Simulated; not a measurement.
Reaction (redistribution): `N[SiH2][SeH]` + `[CH3][In]([F])[F]` → `[F][In]([F])[SeH]` + `C[SiH2]N`

Isolated molecules relaxed with PBE0-D4/def2-TZVP; ΔE leaves out vibrations. CBS: MP2 limit from def2 TZ/QZ plus the TZ coupled-cluster correction, frozen cores. DFT in def2-TZVPP. B3LYP here is the variant with VWN-RPA as its local correlation; programs differ in this. HSE06 is defined as in plane-wave codes. def2 core potentials past Kr. For In, Se outer-core shells are correlated without core-valence functions, which leaves a few kJ/mol of doubt a bond. Scalar relativity is left out up to krypton. One conformer a species, not always the lowest.

```json
{"level": "revPBE-D4", "ΔE (kcal/mol)": "-7.5", "difference from CCSD(T)/CBS": "0.8"}
{"level": "B97M-V", "ΔE (kcal/mol)": "-10.0", "difference from CCSD(T)/CBS": "-1.7"}
{"level": "B3LYP-D4", "ΔE (kcal/mol)": "-8.7", "difference from CCSD(T)/CBS": "-0.4"}
{"level": "HSE06-D4", "ΔE (kcal/mol)": "-8.4", "difference from CCSD(T)/CBS": "-0.1"}
{"level": "BHLYP-D4", "ΔE (kcal/mol)": "-10.0", "difference from CCSD(T)/CBS": "-1.7"}
{"level": "ωB97X-V", "ΔE (kcal/mol)": "-8.7", "difference from CCSD(T)/CBS": "-0.4"}
{"level": "r2SCAN", "ΔE (kcal/mol)": "-8.7", "difference from CCSD(T)/CBS": "-0.4"}
{"level": "r2SCAN0", "ΔE (kcal/mol)": "-9.1", "difference from CCSD(T)/CBS": "-0.8"}
{"level": "CCSD(T)/def2-SVP", "ΔE (kcal/mol)": "-10.7", "difference from CCSD(T)/CBS": "-2.4"}
{"level": "CCSD(T)/def2-TZVPP", "ΔE (kcal/mol)": "-8.2", "difference from CCSD(T)/CBS": "0.1"}
{"level": "CCSD(T)/CBS", "ΔE (kcal/mol)": "-8.3", "difference from CCSD(T)/CBS": "0"}
```

Largest T1 diagnostic among the species: 0.016.

From BLYP to BHLYP (50 % exact exchange), in def2-TZVPP and without D4, ΔE moves by −1.7 kcal/mol. At CCSD(T), def2-SVP lies −2.4 kcal/mol from the extrapolated value and def2-TZVPP +0.1 kcal/mol.

CCSD(T)/CBS has its own doubt, a few kJ/mol and more with outer-core shells, so smaller differences from it don't rank the levels.

Wall times of runs on species here (5 to 10 atoms): revPBE-D4/def2-TZVPP single point (4 runs), 1.1 to 2.4 s each; PBE0-D4/def2-TZVPP single point (4 runs), 1.6 to 3.6 s each; CCSD(T)/def2-SVP single point (4 runs), 2 to 6 s each; wB97X-V/def2-TZVPP single point (4 runs), 4.6 to 9.5 s each; PBE0-D4/def2-TZVP relaxation (4 runs), 14 to 92 s each; PBE0-D4/def2-TZVP vibrational analysis (4 runs), 59 s to 2 min each. They ran on 2 to 4 threads of AMD EPYC 7R13 or Arm Neoverse V1 (where recorded). Some hosts were shared with other jobs. The program was a development build.
